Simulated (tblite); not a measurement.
Compound: C7H8O2Si.
Atom-mapped SMILES: `[CH2:1]=[CH:2][C:3](=[O:4])[C:5]1=[CH:6][C:7](=[O:8])[SiH2:9][CH2:10]1` (hydrogens: H11, H12 on C1; H13 on C2; H14 on C6; H15, H16 on Si9; H17, H18 on C10)

Cartesian coordinates in Å at the GFN2-xTB level; atoms count from 1:
```xyz
18
C7H8O2Si angstrom
C      3.548   -0.177   -0.043
C      2.272    0.166    0.086
C      1.223   -0.488   -0.728
O      1.475   -1.285   -1.609
C     -0.182   -0.113   -0.410
C     -0.628    0.086    0.839
C     -2.067    0.351    0.992
O     -2.602    0.589    2.054
Si    -2.864    0.242   -0.764
C     -1.151   -0.051   -1.552
H      4.334    0.286    0.529
H      3.832   -0.950   -0.740
H      1.954    0.939    0.769
H     -0.006    0.034    1.719
H     -3.481    1.502   -1.170
H     -3.761   -0.903   -0.886
H     -0.847    0.749   -2.230
H     -1.058   -0.971   -2.131
```

Calculated harmonic vibrations of the isolated species, GFN2-xTB (tblite), most abundant isotopes, no scaling. Against measured fundamentals such values can be off by several per cent, at times by over 20. Modes of hydrogen on silicon can be 10 to 20 % off. One conformer, not necessarily the lowest.

Harmonic wavenumbers (cm⁻¹): 32.6, 56.9, 68.5, 101.4, 166.1, 246.5, 301.1, 308.3, 366.7, 379.9, 434.1, 458.5, 479.8, 523.0, 592.1, 624.7, 637.2, 675.2, 719.8, 749.0, 758.9, 780.1, 846.9, 859.9, 916.3, 980.5, 1017.0, 1049.3, 1084.7, 1099.1, 1153.5, 1198.7, 1261.6, 1295.5, 1375.9, 1438.9, 1617.8, 1644.8, 1700.9, 1714.9, 2294.6, 2299.1, 2961.5, 2991.2, 3082.5, 3087.1, 3097.7, 3133.5.

A = 2393, B = 662.2, C = 538.8 MHz; mass 152.029 u (most abundant isotopes); point group C1, symmetry number 1.

Question: What is the zero-point energy?

Answer: ½Σν̃ = 27332 cm⁻¹ = 78.15 kcal/mol.

Question: What is S at 200 K and 1 bar for an ideal gas of classical rigid rotors and harmonic oscillators?

Answer: Translation 39.01, rotation 29.12, vibration 22.26: S = 90.4 cal/(mol K).

Question: And Cp and H(200 K) − H(0)?

Answer: Cp = 30.99 cal/(mol K), of which vibrations give 23.04 (their classical limit is 48 R = 95.4); H(200 K) − H(0) = 3.90 kcal/mol without the zero-point energy, 2.31 from vibrations.

Question: Which modes carry the vibrational entropy at 200 K?

Answer: 32.6 cm⁻¹: 4.87; 56.9 cm⁻¹: 3.78; 68.5 cm⁻¹: 3.41; 101.4 cm⁻¹: 2.66; 166.1 cm⁻¹: 1.75; 246.5 cm⁻¹: 1.09 cal/(mol K); the other 42 give 4.70 together.

Question: How do the functions run with temperature in this model?

Answer: 
```json
{"T (K)": "50", "S (cal/(mol K))": "62.0", "Cp (cal/(mol K))": "14.4", "H − H(0) (kcal/mol)": "0.55", "G − H(0) (kcal/mol)": "-2.55", "ln q(vib)": "0.93"}
{"T (K)": "100", "S (cal/(mol K))": "73.5", "Cp (cal/(mol K))": "19.4", "H − H(0) (kcal/mol)": "1.39", "G − H(0) (kcal/mol)": "-5.96", "ln q(vib)": "2.46"}
{"T (K)": "298.15", "S (cal/(mol K))": "104.9", "Cp (cal/(mol K))": "42.3", "H − H(0) (kcal/mol)": "7.50", "G − H(0) (kcal/mol)": "-23.77", "ln q(vib)": "8.24"}
{"T (K)": "373.15", "S (cal/(mol K))": "115.2", "Cp (cal/(mol K))": "49.8", "H − H(0) (kcal/mol)": "10.97", "G − H(0) (kcal/mol)": "-32.03", "ln q(vib)": "10.42"}
{"T (K)": "500", "S (cal/(mol K))": "131.3", "Cp (cal/(mol K))": "60.1", "H − H(0) (kcal/mol)": "17.97", "G − H(0) (kcal/mol)": "-47.69", "ln q(vib)": "14.05"}
{"T (K)": "750", "S (cal/(mol K))": "158.5", "Cp (cal/(mol K))": "73.6", "H − H(0) (kcal/mol)": "34.84", "G − H(0) (kcal/mol)": "-84.03", "ln q(vib)": "20.81"}
{"T (K)": "1000", "S (cal/(mol K))": "180.9", "Cp (cal/(mol K))": "82.1", "H − H(0) (kcal/mol)": "54.38", "G − H(0) (kcal/mol)": "-126.54", "ln q(vib)": "26.95"}
```

q(vib) and H(0) count from the zero-point level.

Question: What must be added to the electronic energy to get the Gibbs energy at 200 K and 1 bar?

Answer: ZPE + [H(200 K) − H(0)] − T·S = 78.15 + 3.90 − 18.08 = 63.97 kcal/mol.

Hindered rotation and anharmonicity are outside this model. Other conformers, if any are populated, would add a mixing term that is left out. The structure is chiral; the term R ln 2 for an equal mix with its mirror image is left out.

On one thread, Intel Xeon at 2.70 GHz (x86_64), shared host, this took 1.1 s of wall time. This covers the Hessian and the dipole derivatives.
